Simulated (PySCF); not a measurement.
# Fm(70+): ionisation energy

Fm(70+) [Ar] 3d10 4s2 (1S) → Fm(71+) [Ar] 3d10 4s1 (2S), as a difference of total energies. Calculation: PySCF 2.14, in an even-tempered Gaussian basis (17 s from 13 bohr⁻², ratio 2.5; 14 p from 17 bohr⁻², ratio 2.5; 7 d from 30 bohr⁻², ratio 2.5; 4 f from 73 bohr⁻², ratio 2.7; 4 g from 110 bohr⁻², ratio 2.7); scalar relativity by spin-free X2C-1e. Correlated levels: outer shells: [Ne] frozen; virtual orbitals above 40 to 60 times the deepest correlated orbital energy dropped. The calculations carry no spin-orbit coupling.

```json
{"method": "UHF", "ionisation energy (eV)": "5756.1"}
{"method": "LDA", "ionisation energy (eV)": "5768.0"}
{"method": "PBE", "ionisation energy (eV)": "5770.2"}
{"method": "PBE0", "ionisation energy (eV)": "5767.0"}
{"method": "r2SCAN", "ionisation energy (eV)": "5760.8"}
{"method": "M06-L", "ionisation energy (eV)": "5759.1"}
{"method": "PW91", "ionisation energy (eV)": "5771.0"}
{"method": "MP2 (outer shells)", "ionisation energy (eV)": "5759.1"}
{"method": "SCS-MP2 (outer shells)", "ionisation energy (eV)": "5759.0"}
```

Q: How much does correlation contribute at MP2 (outer shells)?

A: 5759.1 − (5756.1) = 3.0 eV, measured against UHF.

Breit and QED terms and the two-electron picture change are absent.

For comparison: 5760 ± 60 eV (theoretical estimate listed by NIST; NIST Atomic Spectra Database, ionization energies).
